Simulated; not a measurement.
Ac9+, 80 electrons, occupied as [Hg]. Calculated with a radial shooting solver on a logarithmic mesh with Libxc functionals: scalar-relativistic Kohn-Sham, BLYP, spin-polarised, spherical densities, finite nucleus; Fermi nuclear charge, rms radius 5.6697 fm.

Radial electron density D(r) = 4 pi r^2 rho(r):

r (bohr),D(r) (e/bohr)
0.002775,63.76
0.003701,83.56
0.004976,104.2
0.006637,120.2
0.008852,127.2
0.01181,123.2
0.01587,113.9
0.02117,114.9
0.02824,137.1
0.03766,166.7
0.05023,169.4
0.06753,143.0
0.09007,142.1
0.1201,165.0
0.1602,137.7
0.2154,98.74
0.2873,114.8
0.3832,96.81
0.5111,49.38
0.6817,34.99
0.9166,25.45
1.222,11.32
1.63,3.353
2.175,0.5592
2.924,0.02993
3.9,0.0003371

D(r) has 4 maxima, at r = 0.00914, 0.0446, 0.124, 0.309 bohr, and minima at 0.0182, 0.0786, 0.221 bohr, inside which lie 1.85, 10.90, 30.16 electrons.

The calculation behind this took 0.29 s of wall time on one thread (processor not recorded).
